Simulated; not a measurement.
Species: Sb I. Configuration: [Kr] 4d10 5s2 5p3. Calculated with a radial shooting solver on a logarithmic mesh with Libxc functionals: scalar-relativistic Kohn-Sham, PBE, spin-polarised, spherical densities, finite nucleus; open shells are filled with parallel spins first (spin-orbit coupling, left out, can overturn this in heavy ions); Fermi nuclear charge, rms radius 4.6802 fm.

Normalised radial functions P(r) = r R(r), r in bohr:

```
   r/bohr * 4p up, o 4d up (the largest magnitude, 1.24, reaches the edge; | marks zero, & curves that meet)
 0.001771                             &
 0.002062                             &
 0.002381                             &
  0.00275                             &
 0.003201                             &
 0.003697                             &
  0.00427                             &
 0.004931                             &
  0.00574                             o*
  0.00663                             o*
 0.007656                             o*
 0.008913                             o*
  0.01029                             o*
  0.01189                             o *
  0.01384                             o *
  0.01598                             o  *
  0.01846                             o  *
  0.02149                             o   *
  0.02482                             o    *
  0.02866                             |o    *
  0.03337                             |o     *
  0.03853                             |o      *
   0.0445                             | o      *
  0.05181                             | o       *
  0.05983                             |  o      *
   0.0691                             |   o     *
  0.08044                             |    o   *
   0.0929                             |     o*
   0.1073                             |   *   o
   0.1239                             |*       o
   0.1442                         *   |          o
   0.1666                     *       |           o
   0.1924                 *           |           o
    0.224              *              |           o
   0.2587              *              |         o
   0.2987                 *           |      o
   0.3478                      *      |  o
   0.4016                          o  |*
   0.4638                     o       |         *
     0.54               o             |                 *
   0.6236          o                  |                       *
   0.7202       o                     |                          *
   0.8384      o                      |                          *
   0.9683      o                      |                      *
    1.118         o                   |                  *
    1.302            o                |            *
    1.503                o            |       *
    1.736                   o         |    *
    2.021                       o     | *
    2.334                         o   |*
    2.696                           o *
    3.114                            o*
    3.625                            o*
    4.186                             &
    4.835                             &
    5.628                             &
      6.5                             &
    7.507                             &
    8.739                             &
    10.09                             &
```

4p up: eigenvalue -101.56 eV, 2 radial nodes at r = 0.126, 0.395 bohr, <r> = 0.853 bohr, 90 % of the charge inside 1.25 bohr. 4d up: eigenvalue -33.347 eV, 1 radial node at r = 0.376 bohr, <r> = 1.03 bohr, 90 % of the charge inside 1.60 bohr.

The calculation behind this needed 0.34 s (wall time) on one thread (processor not recorded).
